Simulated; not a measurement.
The gradient vanishes at this geometry of BaCl2 (point group C2v).

```xyz
3

Ba     0.0000     0.0000    -0.8526
Cl     2.3972     0.0000     0.4262
Cl    -2.3972     0.0000     0.4262
```
Charge 0, spin multiplicity 1.

Q: Minimum or saddle, according to PBE-D3(BJ)/def2-TZVP with def2 ECPs, restricted?

A: Minimum. Vibrational wavenumbers (cm⁻¹): 50, 267, 270. The finite-difference Hessian keeps the D3 coordination weights fixed.
